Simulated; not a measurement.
Program: an electronic-structure code.

Input:

```yaml
accuracy: low
crystal:
  lattice:
    - [6.972683, 0.0, 0.0]
    - [0.0, 6.972683, 0.0]
    - [0.0, 0.0, 6.972683]
  atoms:
    - { symbol: O, position: [0.70935327, 0.82307166, 0.29304231] }
    - { symbol: H, position: [0.57402363, 0.78773511, 0.25264763] }
    - { symbol: H, position: [0.73951043, 0.93419268, 0.20895148] }
    - { symbol: O, position: [0.4113967, 0.81116463, 0.04978791] }
    - { symbol: H, position: [0.31651767, 0.90746722, 0.05272099] }
    - { symbol: H, position: [0.39898081, 0.75760934, -0.08101591] }
    - { symbol: O, position: [0.83642376, 0.16062218, 0.12360397] }
    - { symbol: H, position: [0.7783557, 0.16294233, -0.00358945] }
    - { symbol: H, position: [0.9707522, 0.107044, 0.10351598] }
    - { symbol: O, position: [0.69852651, 0.08068706, 0.57495728] }
    - { symbol: H, position: [0.69867036, -0.01139134, 0.45107195] }
    - { symbol: H, position: [0.63908224, -0.03054246, 0.65426729] }
    - { symbol: O, position: [1.01972793, 0.65494302, 0.82807146] }
    - { symbol: H, position: [0.87896241, 0.66628861, 0.87019515] }
    - { symbol: H, position: [1.0133526, 0.64512285, 0.67267768] }
    - { symbol: O, position: [0.22443145, 0.99070918, 0.40148799] }
    - { symbol: H, position: [0.24855504, 1.13013747, 0.38030407] }
    - { symbol: H, position: [0.10354207, 1.00539867, 0.47525293] }
    - { symbol: O, position: [0.52139443, 0.3785421, 0.68302261] }
    - { symbol: H, position: [0.41861263, 0.37343794, 0.77866013] }
    - { symbol: H, position: [0.60609432, 0.26839722, 0.68047701] }
    - { symbol: O, position: [0.21303104, 0.33594847, 0.90050374] }
    - { symbol: H, position: [0.11163572, 0.44030485, 0.91422055] }
    - { symbol: H, position: [0.15444053, 0.23240867, 0.82386627] }
    - { symbol: O, position: [0.3212647, 0.35996604, 0.36067577] }
    - { symbol: H, position: [0.39088538, 0.34205527, 0.23979379] }
    - { symbol: H, position: [0.43670673, 0.34444711, 0.45653494] }
    - { symbol: O, position: [0.44484082, 0.72773856, 0.67195995] }
    - { symbol: H, position: [0.49078975, 0.60043497, 0.64745517] }
    - { symbol: H, position: [0.35216074, 0.77869116, 0.58007088] }
    - { symbol: "N", position: [1.02405433, 0.62052241, 0.44182452] }
    - { symbol: H, position: [1.09650951, 0.73137023, 0.37086518] }
    - { symbol: H, position: [1.09305103, 0.49479825, 0.40782961] }
    - { symbol: H, position: [0.89837913, 0.60859037, 0.37471976] }
basis:
  ecutwfc: 420.0
kpoints:
  mp_grid: { grid: [1, 1, 1] }
hamiltonian:
  xc: pbesol
scf:
  occupations: { method: fermi_dirac, width: 0.02 }
  lower_state_search: "off"
  max_iter: 55
md:
  timestep: 0.5
  n_steps: 25
  ensemble: nvt
  temperature: 500.0
  initial_velocities: maxwell_boltzmann
  seed: 594212
  friction: 0.005
```

Run as:

```bash
$ dft run input.yaml --threads 1 --pin off --max-ram 3072MiB --backend cpu --events-out ev --progress --plain --runs-dir out
```

Q: Does this input run?

A: The input was rejected before any iteration.

```
Error: YAML parse error: error: line 55 column 13: unknown variant `nvt`, expected one of nve, nve_milne, nvt_langevin, nvt_nose_hoover, npt_langevin
  --> <input>:55:13
   |
53 |   timestep: 0.5
54 |   n_steps: 25
55 |   ensemble: nvt
   |             ^ unknown variant `nvt`, expected one of nve, nve_milne, nvt_langevin, nvt_nose_hoover, npt_langevin
56 |   temperature: 500.0
57 |   initial_velocities: maxwell_boltzmann
```

The PBEsol dynamics run behind this (34 atoms in its input) lasted 0.03 s of wall time on one thread of Arm Neoverse V1. The host was shared with other jobs. The program was a development build.
